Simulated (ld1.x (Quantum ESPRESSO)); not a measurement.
# Cutoff test, Ac, ultrasoft

ld1.x (Quantum ESPRESSO) 7.5 input, shortened:

```
&input
   title='Ac', zed=89., rel=2, dft='PZ', iswitch=3,
   config='[Rn] 5f-2 6d2 7s1 7p0', rel_dist='average'
 /
 &inputp
   pseudotype=3, tm=.true., lloc=-2, rcloc=2.95,
   nlcc=.true.,
   which_augfun='PSQ', rmatch_augfun=2.70
 /
7
6S  1  0   2.00   0.00  2.40  3.00  0.0
7S  2  0   1.00   0.00  2.40  3.00  0.0
6P  2  1   6.00   0.00  2.65  3.15  0.0
7P  3  1   0.00   0.00  2.65  3.15  0.0
6D  3  2   2.00   0.00  3.15  3.95  0.0
6D  3  2   0.00   2.45  3.15  3.95  0.0
5F  4  3  -2.00   0.05  3.60  4.25  0.0
 &test
   configts(1)='6s2 6p6 6d2 7s1 7p0'
 /
```

Open shells are filled in proportion to 2j + 1 (rel_dist='average').

The pseudo-atom Hamiltonian at the reference potential is diagonalised in spherical Bessel functions j_l(qr) that vanish at 20 bohr, with q² up to the cutoff. All-electron valence levels (Ry): 6s -2.9242, 7s -0.2807, 6p1/2 -1.8025, 7p1/2 -0.1109, 6p3/2 -1.3073, 7p3/2 -0.0764, 6d3/2 -0.1614, 6d5/2 -0.1357.

How do the lowest levels (Ry) of each channel move with the cutoff, and are there ghosts?

```
cutoff (Ry)     s #1     s #2  p1/2 #1  p1/2 #2  p3/2 #1  p3/2 #2  d3/2 #1  d5/2 #1  f5/2 #1  f7/2 #1  Σ f·Δε (mRy)
          8  -2.9239  -0.2732  -1.8016  -0.0922  -1.3066  -0.0709  -0.1609  -0.1352   0.0299   0.0544          12.2
         10  -2.9240  -0.2787  -1.8022  -0.1001  -1.3071  -0.0737  -0.1610  -0.1353   0.0299   0.0543           3.5
         12  -2.9242  -0.2799  -1.8023  -0.1078  -1.3071  -0.0756  -0.1610  -0.1353   0.0299   0.0543           1.5
         15  -2.9242  -0.2800  -1.8025  -0.1102  -1.3073  -0.0760  -0.1610  -0.1353   0.0299   0.0543           0.5
         18  -2.9242  -0.2801  -1.8025  -0.1102  -1.3073  -0.0760  -0.1610  -0.1353   0.0298   0.0543           0.3
         21  -2.9242  -0.2801  -1.8025  -0.1104  -1.3073  -0.0760  -0.1610  -0.1353   0.0298   0.0543           0.2
        400  -2.9242  -0.2801  -1.8025  -0.1105  -1.3073  -0.0760  -0.1610  -0.1353   0.0298   0.0543           0.0
```

Result: no extra level below or beside the all-electron valence levels (s, p1/2, p3/2, d3/2, d5/2, f5/2, f7/2 tested); 10 mRy is reached at 10 Ry and 1 mRy at 15 Ry.

Test run stopped at test 3 of 7 (negative rho).

Time and hardware: the run behind this took 2.6 s of wall time on one thread (processor not recorded).
